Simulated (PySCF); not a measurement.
From results back to the method.

Species: pivaloyl fluoride, C5H9FO.
SMILES: `CC(C)(C)C(=O)F`

The closed-shell ground state was solved 4 times with PySCF (density fitting, gas phase), always in the pcSseg-2 basis (378 functions), with these functionals: B97-2, KT3, PBE0 and wB97X-D. Geometry: PBE0-D3(BJ)/def2-TZVP; no solvent, vibrations or thermal averaging.

```tsv
row	total energy (Eh)	HOMO (eV)	LUMO (eV)	dipole (D)
P	-370.7724	-8.68	-0.31	3.12
Q	-371.0719	-10.59	1.59	3.13
R	-371.0581	-8.39	-0.38	3.11
S	-376.5350	-7.20	-1.41	3.00
```

Problem. Which functional belongs to which row?

Solution. P = PBE0, Q = wB97X-D, R = B97-2, S = KT3. By rising HOMO–LUMO gap: KT3 (GGA) 5.79 eV; B97-2 (global hybrid, 21 % exact exchange) 8.01 eV; PBE0 (global hybrid, 25 % exact exchange) 8.37 eV; wB97X-D (range-separated hybrid) 12.18 eV. Total energies of different functionals aren't bounds to one another; each is stationary for its own functional.

Conformer computed: `[CH3:1][C:2]([CH3:3])([CH3:4])[C:5](=[O:6])[F:7]`: C1–C2–C5–O6 0°.

wB97X-D is run here without its empirical dispersion term; that term would change no orbital, density or response property at a fixed geometry.

Wall-clock times with 16 atoms in the input: B97-2/pcSseg-2 NMR shielding, 47 s; PBE0/pcSseg-2 NMR shielding, 50 s; wB97X-D/pcSseg-2 NMR shielding, 62 s; KT3/pcSseg-2 NMR shielding, 73 s. They ran on one thread of AMD EPYC 9R45. The times give a sense of scale, and aren't a controlled comparison. The hosts were shared with other jobs.
